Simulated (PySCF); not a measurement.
From one molecule to another.

First species: C5H8O2.
Structure used (PBE0-D3(BJ)/def2-TZVP), in Å, numbered top down from 1:
```
atom  x, y, z in Å
C1     2.7157    0.4667    0.0546
O2     1.5543   -0.3064    0.3336
C3     0.4001    0.2275   -0.0905
O4     0.3291    1.2831   -0.6665
C5    -0.7469   -0.6401    0.2407
C6    -1.9137   -0.6263   -0.7134
C7    -2.0411    0.0448    0.6012
H8     2.6438    1.4514    0.5183
H9     3.5519   -0.0903    0.4714
H10    2.8425    0.5956   -1.0213
H11   -0.5029   -1.5680    0.7394
H12   -2.4232   -1.5676   -0.8726
H13   -1.8019    0.0043   -1.5857
H14   -2.6394   -0.4231    1.3721
H15   -2.0171    1.1267    0.6142
```

Second species: Cyanoformamide, C2H2N2O.
SMILES: `N#CC(N)=O`

Levels: B97-2/pcSseg-2 for dipole moment, HOMO energy, LUMO energy and HOMO–LUMO gap; PBE0-D3(BJ)/def2-TZVP for rotational constant A and rotational constant C. Geometries: PBE0-D3(BJ)/def2-TZVP. Each structure is a single optimised conformer of the isolated species, non-relativistic unless stated. Electronic properties by PySCF.

The conformers computed, where there is a choice (atom-mapped SMILES and torsion angles):
- `[CH3:1][O:2][C:3](=[O:4])[CH:5]1[CH2:6][CH2:7]1`: C1–O2–C3–O4 0°, O2–C3–C5–C6 -148°
- `[N:1]#[C:2][C:3]([NH2:4])=[O:5]`: H–N4–C3–C2 180°, H–N4–C3–C2 0°

```tsv
property	column X	column Y
dipole moment	1.70 D	4.68 D
HOMO energy	-7.70 eV	-8.56 eV
LUMO energy	0.25 eV	-1.79 eV
HOMO–LUMO gap	7.95 eV	6.77 eV
rotational constant A	7.329 GHz	11.414 GHz
rotational constant C	1.512 GHz	3.135 GHz
```

Which column belongs to which species?

Column X is the first species and column Y the second. The first has 15 atoms and 54 electrons, the second 7 and 36.

How does each property change from the first species to the second?

dipole moment +2.98 D; HOMO energy -0.86 eV; LUMO energy -2.04 eV; HOMO–LUMO gap -1.18 eV; rotational constant A +4.085 GHz; rotational constant C +1.623 GHz.

On the first: In atomic units the dipole is 0.67 e·bohr (1 au = 2.5417 D). Geometry: PBE0-D3(BJ)/def2-TZVP, one conformer, isolated molecule.

On the second: The dipole equals about 15.6 × 10⁻³⁰ C·m (1 D = 3.33564 × 10⁻³⁰ C·m). Isolated species at its PBE0-D3(BJ)/def2-TZVP geometry (one conformer only).

Wall-clock times with 7 to 15 atoms in the input: B97-2/pcSseg-2 NMR shielding (2 runs), 8.6 to 63 s each; PBE0-D3(BJ)/def2-TZVP geometry optimisation (2 runs), 40 s to 3.9 min each. They ran on one thread of AMD EPYC 9R45 or Arm Neoverse V2. This isn't a like-for-like benchmark. The hosts were shared with other jobs.
